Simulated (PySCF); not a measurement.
Task: What does the GFN2-xTB structure of `CC1=C[N-]N=C1C` look like in three dimensions? (Charge -1.)

Result: 
```
atom  x, y, z in Å
C1    -1.0626   -1.2329    0.5369
C2    -0.6031    0.1565    0.2326
C3    -1.2751    1.3658    0.4043
N4    -0.5173    2.3887    0.0037
N5     0.6505    1.8969   -0.4328
C6     0.6238    0.5653   -0.3062
C7     1.7786   -0.3008   -0.7015
H8    -2.0784   -1.2219    0.9384
H9    -1.0607   -1.8587   -0.3633
H10   -0.4116   -1.7186    1.2737
H11   -2.2701    1.5313    0.8009
H12    2.5924    0.3199   -1.0739
H13    2.1428   -0.8835    0.1512
H14    1.4903   -1.0083   -1.4863
```

Any rigid rotation of these coordinates is as good. Atoms count from 1 in this order. The C–C distances run from 1.394 Å (C2–C3, aromatic) to 1.497 Å (C6–C7, drawn single), a spread of 0.103 Å. The 5-membered ring C2–C3–N4–N5–C6 has internal angles of 102.5° to 110.7° (sum 540°, against 540° for a flat polygon); it is planar, 0.00 Å rms from its mean plane, widest ring torsion 0°. The 7 heavy atoms lie in one plane (0.001 Å rms). C6 (substituted aromatic carbon) is planar (angles 127.5°, 122.4° and 110.1°, sum 360.0°, 0.00 Å off the plane of its three neighbours).

Bonds between heavy atoms (Å): C1–C2 1.495, C2–C3 1.394, C3–N4 1.335, N4–N5 1.340, N5–C6 1.338, C6–C7 1.497, C2–C6 1.401.

The geometry is computed with GFN2-xTB (gas phase).

Point group: Cs (tolerance 0.08 Å). No frequency check.

The PBE0/pcSseg-1 NMR shielding run behind this (14 atoms in its input) took 15 s of wall time on one thread of Arm Neoverse V2, with a peak memory of 0.68 GiB. The host was shared, so the time is rough.
